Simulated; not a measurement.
Results of a calculation; reference values are marked as such.
Species: Cf XXV. Configuration: [Xe] 4f14 5d6.

Level of theory: scalar-relativistic Kohn-Sham, LDA (Slater exchange, VWN5 correlation), spin-polarised, spherical densities, finite nucleus; open shells are filled with parallel spins first (spin-orbit coupling, left out, can overturn this in heavy ions); Fermi nuclear charge, rms radius 5.84 fm (estimated from 0.836 A^(1/3) + 0.57 fm) (a radial shooting solver on a logarithmic mesh with Libxc functionals).

Energy parts (eV):
part                       energy
total                  -889398.64
kinetic                1075880.09
electron-nucleus      -2234298.59
Hartree                 282350.03
exchange-correlation    -13330.17

Orbitals (lengths in bohr, moments of r in powers of bohr):
[
 {"orbital": "1s up", "occ.": "1", "eigenvalue (eV)": "-135989.9", "<r^2>": "0.0002182", "<1/r>": "137.9", "<r^4>": "1.392e-07"},
 {"orbital": "1s down", "occ.": "1", "eigenvalue (eV)": "-135989.9", "<r^2>": "0.0002182", "<1/r>": "137.9", "<r^4>": "1.392e-07"},
 {"orbital": "2s up", "occ.": "1", "eigenvalue (eV)": "-26552.04", "<r^2>": "0.003231", "<1/r>": "32.56", "<r^4>": "0.00001844"},
 {"orbital": "2s down", "occ.": "1", "eigenvalue (eV)": "-26550.80", "<r^2>": "0.003231", "<1/r>": "32.56", "<r^4>": "0.00001844"},
 {"orbital": "2p up", "occ.": "3", "eigenvalue (eV)": "-21665.31", "<r^2>": "0.002992", "<1/r>": "26.20", "<r^4>": "0.00001795"},
 {"orbital": "2p down", "occ.": "3", "eigenvalue (eV)": "-21664.20", "<r^2>": "0.002992", "<1/r>": "26.20", "<r^4>": "0.00001795"},
 {"orbital": "3s up", "occ.": "1", "eigenvalue (eV)": "-7279.633", "<r^2>": "0.02070", "<1/r>": "11.93", "<r^4>": "0.0006473"},
 {"orbital": "3s down", "occ.": "1", "eigenvalue (eV)": "-7278.928", "<r^2>": "0.02070", "<1/r>": "11.93", "<r^4>": "0.0006472"},
 {"orbital": "3p up", "occ.": "3", "eigenvalue (eV)": "-5942.256", "<r^2>": "0.02277", "<1/r>": "10.17", "<r^4>": "0.0008108"},
 {"orbital": "3p down", "occ.": "3", "eigenvalue (eV)": "-5941.519", "<r^2>": "0.02277", "<1/r>": "10.17", "<r^4>": "0.0008106"},
 {"orbital": "3d up", "occ.": "5", "eigenvalue (eV)": "-4890.623", "<r^2>": "0.01906", "<1/r>": "9.360", "<r^4>": "0.0006307"},
 {"orbital": "3d down", "occ.": "5", "eigenvalue (eV)": "-4889.616", "<r^2>": "0.01906", "<1/r>": "9.360", "<r^4>": "0.0006306"},
 {"orbital": "4s up", "occ.": "1", "eigenvalue (eV)": "-2346.614", "<r^2>": "0.09373", "<1/r>": "5.248", "<r^4>": "0.01252"},
 {"orbital": "4s down", "occ.": "1", "eigenvalue (eV)": "-2345.392", "<r^2>": "0.09371", "<1/r>": "5.247", "<r^4>": "0.01251"},
 {"orbital": "4p up", "occ.": "3", "eigenvalue (eV)": "-1908.651", "<r^2>": "0.1110", "<1/r>": "4.541", "<r^4>": "0.01785"},
 {"orbital": "4p down", "occ.": "3", "eigenvalue (eV)": "-1907.422", "<r^2>": "0.1109", "<1/r>": "4.542", "<r^4>": "0.01781"},
 {"orbital": "4d up", "occ.": "5", "eigenvalue (eV)": "-1507.380", "<r^2>": "0.1195", "<1/r>": "4.107", "<r^4>": "0.02168"},
 {"orbital": "4d down", "occ.": "5", "eigenvalue (eV)": "-1505.958", "<r^2>": "0.1193", "<1/r>": "4.109", "<r^4>": "0.02161"},
 {"orbital": "4f up", "occ.": "7", "eigenvalue (eV)": "-1097.969", "<r^2>": "0.1125", "<1/r>": "3.780", "<r^4>": "0.02165"},
 {"orbital": "4f down", "occ.": "7", "eigenvalue (eV)": "-1096.522", "<r^2>": "0.1122", "<1/r>": "3.783", "<r^4>": "0.02149"},
 {"orbital": "5s up", "occ.": "1", "eigenvalue (eV)": "-957.0854", "<r^2>": "0.3628", "<1/r>": "2.503", "<r^4>": "0.1800"},
 {"orbital": "5s down", "occ.": "1", "eigenvalue (eV)": "-952.1685", "<r^2>": "0.3617", "<1/r>": "2.510", "<r^4>": "0.1791"},
 {"orbital": "5p up", "occ.": "3", "eigenvalue (eV)": "-807.5026", "<r^2>": "0.4442", "<1/r>": "2.190", "<r^4>": "0.2710"},
 {"orbital": "5p down", "occ.": "3", "eigenvalue (eV)": "-802.0295", "<r^2>": "0.4435", "<1/r>": "2.194", "<r^4>": "0.2706"},
 {"orbital": "5d up", "occ.": "5", "eigenvalue (eV)": "-658.0026", "<r^2>": "0.5362", "<1/r>": "1.940", "<r^4>": "0.4017"},
 {"orbital": "5d down", "occ.": "1", "eigenvalue (eV)": "-652.3838", "<r^2>": "0.5366", "<1/r>": "1.940", "<r^4>": "0.4031"}
]

The highest occupied level is 5d down at -652.38 eV. The spin density at the nucleus is -122.6 e/bohr^3 (1s -7.4, 2s -30.7, 3s 1.6, 4s 14.2, 5s -100.2). The density falls to 0.001 e/bohr^3 at r = 1.61 bohr. The electron density at the nucleus is 1.144e+07 e/bohr^3 (large components only). For comparison, the ionisation energy in NIST's Atomic Spectra Database is 662 eV (theoretical). In exact Kohn-Sham theory the highest level is minus the ionisation energy, but local and semilocal functionals leave it too shallow, through self-interaction and a potential that decays too fast; potentials with the right tail come closer. Spin moment in Bohr magnetons: 4.

Timing: the run behind this needed 0.28 s of wall time on one thread (processor not recorded).
